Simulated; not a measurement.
Reactions of C4H8F2O (`FCCCOCF`).

Program: an electronic-structure code. Geometries: PBE0-D4/def2-TZVP. ΔE: electronic, gas phase. CCSD(T)/CBS adds triple-zeta CCSD(T) − MP2 to the extrapolated MP2 energy (def2 sets, frozen cores). This one scheme is used for every species, atoms too. Open shells (•) are unrestricted, without spin–orbit coupling. Spin–orbit coupling would lower the free atoms: a little for C, F, O. Each species was taken in one conformer, which may not be the lowest.

**Question.** Order these by ΔE at CCSD(T)/CBS, lowest first. (Estimate.)
A. `FCCCOCF` + CH₃OH → `COCCF` + `COCF`
B. `FCCCOCF` + `N=C=O` → `O=C=NCF` + `CCOCF`
C. `FCCCOCF` → `FCCOCF` + `[CH2]` (triplet)
D. `FCCCOCF` → `[CH2]CCF`• + `[O]CF`•
E. `FCCCOCF` → 4 C• + 2 F• + 8 H• + O•
F. `FCCCOCF` + H₂ → `COCF` + `CCF`
G. `FCCCOCF` → `[CH]F` + `OCCCF`
H. `FCCCOCF` + `C#CC` → `CC#CCF` + `OCCCF`

**Answer.** F (-11.6 kcal/mol), H (-1.0 kcal/mol), B (+5.8 kcal/mol), A (+11.5 kcal/mol), G (+88.2 kcal/mol), D (+92.1 kcal/mol), C (+105.7 kcal/mol), E (+1413.9 kcal/mol).

Largest T1 diagnostic: 0.021, for `[O]CF`•.

Wall times of runs on species here: PBE0-D4/def2-TZVP vibrational analysis (15 runs), 0.15 s to 4.5 min each. They ran on 2 to 4 threads of various AMD EPYC, Arm Neoverse and Intel Xeon processors (where recorded). Some shared hosts; development build.
